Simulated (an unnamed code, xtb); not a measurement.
## Relative energy of two isomers of C4H6BNO2

We compare I, `Bc1cnc(OC)o1`, a singlet, with II, `Bc1ocnc1OC`, a singlet. Both are isolated molecules in the gas phase, relaxed with B3LYP/def2-SVP; the shapes shown needn't be the lowest conformers.

I (Å):

```yaml
atoms:
  - { symbol: C, position_ang: [-1.3826, -0.6276, 1.5452] }
  - { symbol: C, position_ang: [-1.8230, -0.1078, 0.3391] }
  - { symbol: C, position_ang: [-1.1866, -2.0624, -0.0727] }
  - { symbol: C, position_ang: [-1.1047, -3.3652, -2.0086] }
  - { symbol: B, position_ang: [-1.2996, -0.0716, 2.9436] }
  - { symbol: N, position_ang: [-1.6983, -1.0119, -0.6745] }
  - { symbol: O, position_ang: [-0.8694, -3.2189, -0.6047] }
  - { symbol: O, position_ang: [-0.9659, -1.9358, 1.2246] }
  - { symbol: H, position_ang: [-1.6803, 1.0588, 3.1210] }
  - { symbol: H, position_ang: [-0.8693, -0.7275, 3.8567] }
  - { symbol: H, position_ang: [-2.2261, 0.8916, 0.1729] }
  - { symbol: H, position_ang: [-0.7825, -4.3821, -2.2616] }
  - { symbol: H, position_ang: [-2.1723, -3.2310, -2.2376] }
  - { symbol: H, position_ang: [-0.5236, -2.6241, -2.5772] }
```

II (Å):

```xyz
14

C    -2.0812   -1.0873    0.5921
C     0.0356   -1.3213    0.1141
C    -1.7960   -0.7465   -0.7365
C    -2.2034   -0.0249   -2.9407
B    -3.3256   -1.1147    1.4335
N    -0.4677   -0.8995   -1.0156
O    -0.8260   -1.4603    1.1042
O    -2.6761   -0.3278   -1.6295
H    -4.3701   -0.7828    0.9347
H    -3.2757   -1.4627    2.5859
H     1.0802   -1.5647    0.3127
H    -1.7505   -0.9110   -3.4114
H    -1.4538    0.7808   -2.9136
H    -3.0837    0.2972   -3.5105
```

Quicker runs give these differences E(II) − E(I): GFN2-xTB +2.6 kcal/mol; HF/STO-3G +2.4 kcal/mol (at GFN2-xTB geometries); r2SCAN-D4/def2-SVP +2.6 kcal/mol (at GFN2-xTB geometries).

**Question.** Estimate E(II) − E(I) at the level CCSD(T)/def2-SVP + ΔMP2/def2-TZVPP.

**Answer.** Calculated at CCSD(T)/def2-SVP + ΔMP2/def2-TZVPP: E(II) − E(I) = +3.5 kcal/mol, so structure I lies lower.

The same difference at several levels:

```json
{"level": "GFN2-xTB", "geometry": "GFN2-xTB", "E(II) − E(I) (kcal/mol)": "+2.6", "departure from the last row (kcal/mol)": "−0.9", "job, with rough time for the two": "optimisation"}
{"level": "HF/STO-3G", "geometry": "GFN2-xTB", "E(II) − E(I) (kcal/mol)": "+2.4", "departure from the last row (kcal/mol)": "−1.1", "job, with rough time for the two": "single point, 0.54 s"}
{"level": "r2SCAN-D4/def2-SVP", "geometry": "GFN2-xTB", "E(II) − E(I) (kcal/mol)": "+2.6", "departure from the last row (kcal/mol)": "−0.9", "job, with rough time for the two": "single point, 6.4 s"}
{"level": "B3LYP/def2-SVP", "geometry": "B3LYP/def2-SVP", "E(II) − E(I) (kcal/mol)": "+2.7", "departure from the last row (kcal/mol)": "−0.8", "job, with rough time for the two": "optimisation, 51 s"}
{"level": "HF/def2-SVP", "geometry": "B3LYP/def2-SVP", "E(II) − E(I) (kcal/mol)": "+5.5", "departure from the last row (kcal/mol)": "+2.0", "job, with rough time for the two": "part of the CCSD(T) run"}
{"level": "MP2/def2-SVP", "geometry": "B3LYP/def2-SVP", "E(II) − E(I) (kcal/mol)": "+2.7", "departure from the last row (kcal/mol)": "−0.8", "job, with rough time for the two": "part of the CCSD(T) run"}
{"level": "CCSD(T)/def2-SVP", "geometry": "B3LYP/def2-SVP", "E(II) − E(I) (kcal/mol)": "+2.7", "departure from the last row (kcal/mol)": "−0.8", "job, with rough time for the two": "single point"}
{"level": "CCSD(T)/def2-SVP + ΔMP2/def2-TZVPP", "geometry": "B3LYP/def2-SVP", "E(II) − E(I) (kcal/mol)": "+3.5", "departure from the last row (kcal/mol)": "", "job, with rough time for the two": "single point, 2.7 min"}
```

As drawn, both hold the same kinds of bond in the same numbers.

None of the levels shown reverses the order. The largest departure from CCSD(T)/def2-SVP + ΔMP2/def2-TZVPP is that of HF/def2-SVP, 2.0 kcal/mol. The last row adds to CCSD(T) the change of the MP2 difference between the two basis sets, here +0.8 kcal/mol.

With thermal terms from frequencies at re-optimised GFN2-xTB minima (ideal gas, soft modes damped towards free rotors, one conformer each, 298.15 K, 1 atm): the zero-point term adds 0.0 kcal/mol; ΔH is +3.4 and ΔG +3.5 kcal/mol.

The correlated steps freeze 8 core orbitals. Codes used: unnamed code, xtb 6.7.1; the last row on 2 threads of Arm Neoverse V2 on a shared host.
